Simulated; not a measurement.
Results of a calculation; reference values are marked as such.
All-electron atom: As I in [Ar] 3d9.5 4s2 4p3 4d0.5 (fractional occupations, a model configuration).

Level of theory: non-relativistic Kohn-Sham, RPBE, spin-unpolarised, spherical densities, point nucleus (a radial shooting solver on a logarithmic mesh with Libxc functionals).

Energy parts (eV):
part                       energy
total                  -60813.286
kinetic                 60775.563
electron-nucleus      -145207.510
Hartree                 25862.458
exchange-correlation    -2243.799

Orbitals (lengths in bohr, moments of r in powers of bohr; r(90%) holds 90 % of the orbital's charge):
\begin{tabular}{lrrrrr}
orbital & occ. & eigenvalue (eV) & r(90%) & <r> & <r^4> \\ \hline
1s & 2 & -11550.69 & 0.0825 & 0.04637 & 0.00002110 \\
2s & 2 & -1457.752 & 0.319 & 0.2067 & 0.004359 \\
2p & 6 & -1304.361 & 0.291 & 0.1788 & 0.003057 \\
3s & 2 & -193.1924 & 0.904 & 0.6065 & 0.2864 \\
3p & 6 & -141.3526 & 0.945 & 0.6180 & 0.3433 \\
3d & 9.5 & -50.5072 & 1.10 & 0.6609 & 0.6828 \\
4s & 2 & -18.1744 & 2.82 & 1.892 & 27.25 \\
4p & 3 & -8.5978 & 3.60 & 2.341 & 73.57 \\
4d & 0.5 & -0.4395 & 19.8 & 12.70 & 61690 \\
\end{tabular}

The highest occupied level is 4d at -0.440 eV. The electron density at the nucleus is 2.473e+04 e/bohr^3. Summed over all electrons, <r^2> = 131.7 bohr^2, which gives a Langevin (diamagnetic) susceptibility term of -104 x 10^-6 cm^3/mol. Virial ratio -V/T = 2.00062.

Timing: the run behind this took 0.13 s (wall time) on one thread (processor not recorded).
